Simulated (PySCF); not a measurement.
Removing an electron from Ag(CO)(OMe)

Species: Ag(CO)(OMe), C2H3AgO2 (singlet state).
Cartesian coordinates in Å at the PBE0-D3(BJ)/def2-SVP level; atoms count from 1:
```
atom  x, y, z in Å
Ag1   -0.193   -0.751    1.036
C2    -0.433   -1.022    2.961
O3    -0.569   -1.136    4.076
O4     0.041   -0.555   -0.894
C5     0.241    0.604   -1.615
H6    -0.575    1.352   -1.505
H7     0.302    0.373   -2.698
H8     1.186    1.134   -1.360
```

Level: CAM-B3LYP/def2-SVPD (PySCF). Frontier orbitals with their largest atomic shares (Löwdin; up to four atoms above 4 %):

```csv
orbital,ε (eV),main atoms
HOMO−3,-11.80,"Ag1 51 %, C5 18 %, O4 11 %, H7 10 %"
HOMO−2,-10.53,"Ag1 62 %, O4 20 %, C2 7 %, C5 6 %"
HOMO−1,-7.88,"O4 58 %, C5 15 %, Ag1 12 %, H7 8 %"
HOMO,-7.66,?
LUMO,-1.37,"C2 42 %, O3 29 %, Ag1 26 %"
LUMO+1,-1.32,"C2 42 %, O3 29 %, Ag1 25 %"
LUMO+2,0.80,"Ag1 76 %, C2 7 %, O4 7 %"
```

Task: What vertical ionisation energy does ΔSCF give, and how far is −ε(HOMO) from it?

Result: ΔSCF: 8.36 eV (807 kJ/mol; threshold wavelength 148 nm); ⟨S²⟩ of the doublet left behind is 0.755, against 0.75 for a pure doublet. −ε(HOMO) is 7.66 eV, 0.70 eV below it. In exact Kohn–Sham theory the two would be equal; CAM-B3LYP (range-separated hybrid) falls short of its own ΔSCF value by 8 %.

Task: On which atoms does the HOMO lie?

Result: O4 (oxygen bonded to Ag and C) 64 %, C5 (carbon bonded to O and 3 H) 14 %, Ag1 (silver bonded to C and O) 6 %, H8 (hydrogen on carbon) 6 %, so more than half of it is on one atom. The HOMO−1 lies 0.22 eV lower.

Task: And the vertical electron affinity, the fundamental gap, Mulliken's electronegativity and the hardness (with the factor ½)?

Result: EA = 0.44 eV by ΔSCF (−ε(LUMO) = 1.37 eV). IE − EA = 7.92 eV against an orbital gap of 6.29 eV; (IE + EA)/2 = 4.40 eV; (IE − EA)/2 = 3.96 eV.

Task: The lowest singlet excitation (vertical TDDFT, same level) lies at 3.57 eV. How far is it below IE − EA?

Result: IE − EA = 7.92 eV, so by 4.35 eV.

Task: How many of the 10 lowest singlet excitations (vertical TDDFT, same level) lie below the ionisation energy?

Result: All 10; they run from 3.57 to 6.42 eV.

Geometry: PBE0-D3(BJ)/def2-SVP; no solvent, vibrations or thermal averaging. Atoms past krypton carry effective core potentials; spin–orbit coupling is left out.

The TDDFT CAM-B3LYP/def2-SVPD run behind this (8 atoms in its input) took 39 s (wall time) on one thread (processor not recorded).
